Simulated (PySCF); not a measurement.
H4Cl4In2N2, singlet, at a GFN2-xTB geometry (such geometries of metal compounds can be far from the true shape) (all electrons, no relativity). Base run: PySCF with CAMB3LYP/STO-3G.

Geometry (Å):
```xyz
12

In     1.6034    -0.0436     0.0640
In    -1.6035     0.0437    -0.0624
N      0.0424     1.5291    -0.0201
H      0.0911     2.1218    -0.8470
H      0.0271     2.1431     0.7924
Cl     2.4915    -0.0266     2.1519
Cl     2.6288    -0.1129    -1.9586
N     -0.0432    -1.5287     0.0412
H     -0.0287    -2.1558    -0.7612
H     -0.0920    -2.1078     0.8777
Cl    -2.6508     0.1133     1.9492
Cl    -2.4688     0.0258    -2.1596
```
All else is at PySCF's defaults.
Base energy -13301.69282 Eh.

The base run was repeated with changes; each row names its change, and settings that it needs were set with it.

| change | ΔE vs base (eV) | <S^2> | SCF cycles | dipole (D) |
|---|---|---|---|---|
| base | 0.00 | 0.000 | 8 | 0.05 |
| charge = -1; multiplicity = 2 | 4.35 | 0.752 | 9 | - |
| reference = unrestricted | 0.00 | 0.000 | 9 | 0.05 |
| charge = 1; multiplicity = 2 | 8.60 | 0.755 | 12 | - |
| charge = 1; multiplicity = 2; reference = restricted open-shell | 8.62 | 0.750 | 12 | - |
| charge = 1; multiplicity = 4 | [?] | [?] | 19 | - |
| charge = 0; multiplicity = 3 | 7.70 | 2.004 | 14 | 0.05 |

### Question
Fill in the missing entries.

### Answer

- charge = 1; multiplicity = 4, ΔE vs base (eV): 15.69
- charge = 1; multiplicity = 4, <S^2>: 3.765

Open shells are given as the SCF converged; they aren't shown to be the lowest states, and a large step between rows can be another state.

All states are at the same geometry, so the differences are vertical. Another spin state of an ion may lie lower. Anions depend strongly on diffuse functions, and one that lies above the neutral species isn't bound at this level. A row whose <S^2> is well above S(S+1) is a mixture of spin states.
